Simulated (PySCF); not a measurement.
Isomers of C5H7F3N2.

All values: PBE0/pcSseg-1 (PySCF) at GFN2-xTB geometries, gas phase, one conformer each.

(1) Rank by the lowest Hirshfeld charge on any atom, highest value first.
A. `[CH2:1]=[N:2]/[N:3]=[C:4](\[CH2:5][CH3:6])[C:7]([F:8])([F:9])[F:10]` with C1–N2–N3–C4 -106°, N3–C4–C5–C6 90°
B. `[CH2:1]=[CH:2][N:3]([CH3:4])/[N:5]=[CH:6]/[C:7]([F:8])([F:9])[F:10]` with C1–C2–N3–C4 -2°, C2–N3–N5–C6 -179°
C. `[CH2:1]=[CH:2]/[CH:3]=[N:4]\[NH:5][CH2:6][C:7]([F:8])([F:9])[F:10]` with C1–C2–C3–N4 180°, C3–N4–N5–C6 -161°, N4–N5–C6–C7 88°

(2) Rank by HOMO–LUMO gap, lowest first.
A. `[CH2:1]=[CH:2]/[CH:3]=[N:4]\[NH:5][CH2:6][C:7]([F:8])([F:9])[F:10]` with C1–C2–C3–N4 180°, C3–N4–N5–C6 -161°, N4–N5–C6–C7 88°
B. `[CH3:1]/[CH:2]=[N:3]\[N:4]=[C:5](/[CH3:6])[C:7]([F:8])([F:9])[F:10]` with C2–N3–N4–C5 -103°
C. `[CH2:1]=[CH:2][N:3]([CH3:4])/[N:5]=[CH:6]/[C:7]([F:8])([F:9])[F:10]` with C1–C2–N3–C4 -2°, C2–N3–N5–C6 -179°
D. `C[C@@H]1CNN=C1C(F)(F)F`
E. `[CH3:1][C:2]([CH3:3])=[N:4]/[N:5]=[CH:6]/[C:7]([F:8])([F:9])[F:10]` with C2–N4–N5–C6 103°

(3) Rank by HOMO energy, lowest first.
A. `[CH3:1][CH2:2]/[CH:3]=[N:4]/[N:5]=[CH:6]\[C:7]([F:8])([F:9])[F:10]` with C1–C2–C3–N4 119°, C3–N4–N5–C6 103°
B. `[CH2:1]=[CH:2][N:3]([CH3:4])/[N:5]=[CH:6]/[C:7]([F:8])([F:9])[F:10]` with C1–C2–N3–C4 -2°, C2–N3–N5–C6 -179°
C. `[CH3:1]/[CH:2]=[N:3]\[N:4]=[C:5](/[CH3:6])[C:7]([F:8])([F:9])[F:10]` with C2–N3–N4–C5 -103°

Answers

(1) C (-0.103 e), A (-0.118 e), B (-0.141 e).

(2) A (5.27 eV), C (5.56 eV), D (6.12 eV), E (6.38 eV), B (6.53 eV).

(3) A (-7.41 eV), C (-7.29 eV), B (-6.52 eV).

All values together:

```
                SMILES  μ (D)  HOMO (eV)  LUMO (eV)  lowest IAO charge (e)  highest IAO charge (e)  lowest Hirshfeld charge (e)  highest Hirshfeld charge (e)
    C=C/C=N\NCC(F)(F)F   2.19      -6.45      -1.18             -0.295 (C)              +0.793 (C)                 -0.103 (N/F)                    +0.253 (C)
   CC/C=N/N=C\C(F)(F)F   2.20      -7.41      -1.13             -0.418 (C)              +0.779 (C)                   -0.113 (C)                    +0.250 (C)
  CC(C)=N/N=C/C(F)(F)F   4.69      -7.37      -0.99             -0.457 (C)              +0.801 (C)                   -0.119 (C)                    +0.248 (C)
 C/C=N\N=C(/C)C(F)(F)F   4.11      -7.29      -0.76             -0.462 (C)              +0.797 (C)                   -0.127 (C)                    +0.250 (C)
C[C@@H]1CNN=C1C(F)(F)F   4.54      -6.58      -0.46             -0.421 (C)              +0.798 (C)                   -0.122 (C)                    +0.254 (C)
  C=CN(C)/N=C/C(F)(F)F   4.49      -6.52      -0.96             -0.397 (C)              +0.804 (C)                   -0.141 (C)                    +0.247 (C)
  C=N/N=C(\CC)C(F)(F)F   3.68      -7.43      -1.00             -0.413 (C)              +0.797 (C)                   -0.118 (C)                    +0.252 (C)
```

Conformers: `[CH2:1]=[CH:2]/[CH:3]=[N:4]\[NH:5][CH2:6][C:7]([F:8])([F:9])[F:10]` with C1–C2–C3–N4 180°, C3–N4–N5–C6 -161°, N4–N5–C6–C7 88°; `[CH3:1][CH2:2]/[CH:3]=[N:4]/[N:5]=[CH:6]\[C:7]([F:8])([F:9])[F:10]` with C1–C2–C3–N4 119°, C3–N4–N5–C6 103°; `[CH3:1][C:2]([CH3:3])=[N:4]/[N:5]=[CH:6]/[C:7]([F:8])([F:9])[F:10]` with C2–N4–N5–C6 103°; `[CH3:1]/[CH:2]=[N:3]\[N:4]=[C:5](/[CH3:6])[C:7]([F:8])([F:9])[F:10]` with C2–N3–N4–C5 -103°; `[CH2:1]=[CH:2][N:3]([CH3:4])/[N:5]=[CH:6]/[C:7]([F:8])([F:9])[F:10]` with C1–C2–N3–C4 -2°, C2–N3–N5–C6 -179°; `[CH2:1]=[N:2]/[N:3]=[C:4](\[CH2:5][CH3:6])[C:7]([F:8])([F:9])[F:10]` with C1–N2–N3–C4 -106°, N3–C4–C5–C6 90°.

Time and hardware: 7 timed runs behind this (PBE0/pcSseg-1 NMR shielding; inputs of 17 atoms) needed 34 s to 2 min of wall time each (median 41 s), on one thread of Arm Neoverse V1 or Arm Neoverse V2 (where recorded). Some hosts were shared, so the times are rough.
